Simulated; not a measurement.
The numbers below are computed, except where a source is named.
All-electron atom: Au3+ in [Xe] 4f14 5d8.

Level of theory: scalar-relativistic Kohn-Sham, TASK exchange with Perdew-Wang LDA correlation, spin-polarised, spherical densities, finite nucleus; open shells are filled with parallel spins first (spin-orbit coupling, left out, can overturn this in heavy ions); meta-GGA in the generalised Kohn-Sham scheme; Fermi nuclear charge, rms radius 5.4371 fm (a radial shooting solver on a logarithmic mesh with Libxc functionals).

Energy parts (eV):
part                       energy
total                  -517160.64
kinetic                 578303.77
electron-nucleus      -1284006.11
Hartree                 198308.59
exchange-correlation     -9766.88

Orbitals (lengths in bohr, moments of r in powers of bohr):
orbital  occ.  eigenvalue (eV)      <r>   <1/r>      <r^2>
1s down     1        -80886.64  0.01688   95.68  0.0003938
1s up       1        -80886.63  0.01688   95.68  0.0003938
2s up       1        -14338.66  0.07117   22.45   0.006004
2s down     1        -14338.42  0.07117   22.45   0.006004
2p up       3        -12403.45  0.06428   19.97   0.005053
2p down     3        -12403.25  0.06428   19.97   0.005053
3s up       1        -3424.944   0.1840   8.328    0.03872
3s down     1        -3424.853   0.1840   8.328    0.03872
3p up       3        -2861.766   0.1852   7.595    0.03980
3p down     3        -2861.666   0.1852   7.595    0.03980
3d up       5        -2257.244   0.1678   7.142    0.03298
3d down     5        -2257.067   0.1678   7.142    0.03298
4s up       1        -779.0751   0.4077   3.567     0.1876
4s down     1        -778.8937   0.4077   3.566     0.1876
4p up       3        -593.4067   0.4340   3.222     0.2142
4p down     3        -593.2397   0.4340   3.222     0.2142
4d up       5        -369.1098   0.4588   2.887     0.2434
4d down     5        -368.8955   0.4587   2.887     0.2432
5s up       1        -149.4322   0.9297   1.460     0.9709
5s down     1        -148.2193   0.9275   1.466     0.9663
4f up       7        -119.3825   0.4986   2.463     0.3017
4f down     7        -119.0250   0.4974   2.466     0.2999
5p up       3         -99.3778    1.068   1.245      1.288
5p down     3         -97.7735    1.064   1.251      1.280
5d up       5         -41.8499    1.407  0.9231      2.281
5d down     3         -39.6997    1.409  0.9256      2.294

The highest occupied level is 5d down at -39.700 eV. For comparison, the ionisation energy in NIST's Atomic Spectra Database is 45 eV (theoretical). In exact Kohn-Sham theory the highest level is minus the ionisation energy, but local and semilocal functionals leave it too shallow, through self-interaction and a potential that decays too fast; potentials with the right tail come closer. The density falls to 0.001 e/bohr^3 at r = 3.22 bohr.

Empty levels of this run are not shown, since the potential may be unsettled where no density lies.

Timing: the calculation behind this took 0.34 s of wall time on one thread (processor not recorded).
